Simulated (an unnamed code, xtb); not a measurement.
Breaking the Si1–H4 bond in C2H4Si (SMILES C#C[SiH3]) (multiplicity 1 held, fragments rigid). Energies count from the point at 1.479 Å.
Geometry at that point (charge 0, multiplicity 1):
```xyz
7

Si    -0.9456    -0.0781    -0.4697
C      0.6846     0.0566     0.3401
C      1.7613     0.1455     0.8750
H     -1.0538     0.9501    -1.5267
H     -1.0849    -1.4224    -1.0694
H     -2.0102     0.1295     0.5351
H      2.7115     0.2240     1.3470
```

```csv
level,energy at R = 4.731 Å (kcal/mol),cost
GFN2-xTB,100.65,-
R-HF/cc-pV(D+d)Z,173.97,-
R-MP2/cc-pV(D+d)Z,122.56,-
U-MP2/cc-pV(D+d)Z,92.19,-
U-SCS-MP2/cc-pV(D+d)Z,95.02,-
R-CCSD/cc-pV(D+d)Z,102.25,-
U-CCSD/cc-pV(D+d)Z,91.80,-
R-CCSD(T)/cc-pV(D+d)Z,81.35,-
U-CCSD(T)/cc-pV(D+d)Z,91.92,-
"CASSCF(2,2)/cc-pV(D+d)Z",84.91,-
"SC-NEVPT2 on CASSCF(2,2)/cc-pV(D+d)Z",88.40,×1
"FIC-NEVPT4(SD) on CASSCF(2,2)/cc-pV(D+d)Z",91.41,×1
"FIC-MRCISD on CASSCF(2,2)/cc-pV(D+d)Z",91.06,-
"FIC-MRCISD+Q on CASSCF(2,2)/cc-pV(D+d)Z",91.94,×1
```

The rows run from 81.35 (R-CCSD(T)/cc-pV(D+d)Z) to 173.97 kcal/mol (R-HF/cc-pV(D+d)Z). In cc-pV(D+d)Z the value moves R-HF 173.97, R-MP2 122.56, R-CCSD 102.25, R-CCSD(T) 81.35, a shift of -92.62 from R-HF to R-CCSD(T). At this length restricted coupled cluster has broken down: R-CCSD ends too high and R-CCSD(T) too low (U-CCSD(T) gives 91.92 and FIC-MRCISD+Q 91.94 kcal/mol), which is a failure of the method on a closed-shell reference and not the bond's true energy.

Restricted levels (R-, RO-) in cc, def2 and unpolarised 6-31G sets keep to the state of the molecule at rest. U- levels take the lowest unrestricted solution at each point, which mixes spins at long bonds. Active spaces are followed from a long bond inwards. Curves can end on different states.

Cores are frozen in the correlated methods.

Doubts at one or more of the structures used: a restricted determinant that unrestricted orbitals would lower (R-HF/cc-pV(D+d)Z, R-MP2/cc-pV(D+d)Z, R-CCSD/cc-pV(D+d)Z, R-CCSD(T)/cc-pV(D+d)Z); a spin-contaminated determinant (U-MP2/cc-pV(D+d)Z, U-SCS-MP2/cc-pV(D+d)Z, U-CCSD/cc-pV(D+d)Z, U-CCSD(T)/cc-pV(D+d)Z); other coupled-cluster roots lie near (R-CCSD/cc-pV(D+d)Z, R-CCSD(T)/cc-pV(D+d)Z); T1 above 0.05 (R-CCSD/cc-pV(D+d)Z, R-CCSD(T)/cc-pV(D+d)Z).

The values were computed with the unnamed code (Gaussian basis) for Hartree–Fock, density functionals and correlated methods; xtb for the GFN methods. Values without a source in brackets are computed. The GFN methods have no spin term and hold the electronic entropy of 300 K.

Costs are rough ratios of core time to FIC-NEVPT4(SD) on CASSCF(2,2)/cc-pV(D+d)Z (about 2.3 s over the structures, on one shared machine); a dash marks a level with no comparable run of its own.

The unnamed code is a first-principles code.
